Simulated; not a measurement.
Reaction (formal exchange of groups at a B–N bond): `NBCBr` + CH₄ → `CBCBr` + NH₃

Calculated with an electronic-structure code (gas phase, PBE0-D4/def2-TZVP geometries, no zero-point term in ΔE). CBS: MP2 limit from def2 TZ/QZ plus the TZ coupled-cluster correction, frozen cores. This one scheme is used for every species. Functionals use def2-TZVPP. B3LYP here is the variant with VWN-RPA as its local correlation; programs differ in this. For Br outer-core shells are correlated without core-valence functions, which leaves a few kJ/mol of doubt a bond. Scalar relativity is left out up to krypton. One conformer a species, not always the lowest. Close contacts that the SMILES don't draw, and that count in the energies: Br···B 2.47 Å in `CBCBr`.

`NBCBr`:

Z-matrix (Å, degrees):
```
C
B 1 1.573
Br 1 1.953 2 114.8
H 1 1.091 2 111.5 3 -120.2
H 1 1.091 2 111.5 3 120.2
N 2 1.380 1 122.7 3 0.0
H 2 1.200 1 117.7 3 -180.0
H 6 1.009 2 121.6 1 0.1
H 6 1.005 2 123.6 1 -179.9
```

CH₄:

```xyz
5

C     0.000    0.000    0.000
H    -0.702   -0.609   -0.569
H     0.764   -0.641    0.439
H    -0.534    0.524    0.792
H     0.471    0.726   -0.662
```

`CBCBr`:

```xyz
10

C    -0.908    1.023    0.117
B    -0.156   -0.294    0.486
C     1.189   -0.699   -0.198
Br    0.129   -1.788   -1.462
H    -1.993    0.907    0.104
H    -0.695    1.740    0.923
H    -0.584    1.484   -0.819
H    -0.567   -1.018    1.348
H     1.722    0.033   -0.801
H     1.863   -1.388    0.302
```

NH₃:

```xyz
4

N    -0.067   -0.270    0.046
H    -0.706    0.172   -0.604
H    -0.090    0.273    0.900
H     0.863   -0.175   -0.342
```

| level | ΔE (kJ/mol) | difference from CCSD(T)/CBS |
| --- | --- | --- |
| PBE-D4 | 140.8 | 1.7 |
| r2SCAN-D4 | 143.0 | 3.9 |
| PBE0-D4 | 141.0 | 1.9 |
| B3LYP-D4 | 147.9 | 8.8 |
| ωB97X-V | 144.0 | 4.9 |
| ωB97M-V | 143.6 | 4.5 |
| B2PLYP | 146.6 | 7.5 |
| PBE | 141.7 | 2.6 |
| r2SCAN | 143.2 | 4.1 |
| PBE0 | 141.8 | 2.7 |
| B3LYP | 149.4 | 10.3 |
| HF/def2-TZVPP | 149.1 | 10.0 |
| MP2/def2-TZVPP | 139.8 | 0.7 |
| SCS-MP2/def2-TZVPP | 141.4 | 2.3 |
| CCSD/def2-TZVPP | 140.9 | 1.8 |
| CCSD(T)/def2-TZVPP | 139.9 | 0.8 |
| HF/def2-QZVPP | 148.5 | 9.4 |
| MP2/def2-QZVPP | 139.1 | 0.0 |
| SCS-MP2/def2-QZVPP | 141.0 | 1.9 |
| HF/CBS(def2) | 148.5 | 9.4 |
| MP2/CBS(def2) | 139.0 | -0.1 |
| CCSD/CBS(def2) | 140.1 | 1.0 |
| CCSD(T)/CBS | 139.1 | 0 |

Largest T1 diagnostic among the species: 0.010.

In def2-TZVPP, CCSD(T) changes the Hartree–Fock value by −9.2 kJ/mol (the triples alone add −0.9 kJ/mol) and MP2 changes it by −9.3 kJ/mol.

CCSD(T)/CBS has its own doubt, a few kJ/mol and more with outer-core shells, so smaller differences from it don't rank the levels.

Wall-clock times of runs on species here (4 to 10 atoms): B97M-V/def2-TZVPP single point (3 runs), 1 to 6.5 s each on 2 to 4 threads; PBE-D4/def2-TZVPP single point (4 runs), 0.3 to 2.3 s each on 2 to 4 threads; r2SCAN-D4/def2-TZVPP single point (4 runs), 0.6 to 4.2 s each on 2 to 4 threads; CCSD(T)/def2-QZVPP single point (2 runs), 4.8 to 10 s each on 2 threads; PBE0-D4/def2-TZVP relaxation (4 runs), 0.85 to 22 s each on 2 to 4 threads; CCSD(T)/def2-TZVPP single point (4 runs), 0.55 s to 1.8 min each on 2 to 4 threads. They ran on AMD EPYC 7R13 or Arm Neoverse V1 (where recorded). Some hosts were shared, so the times are rough. The program was a development build.
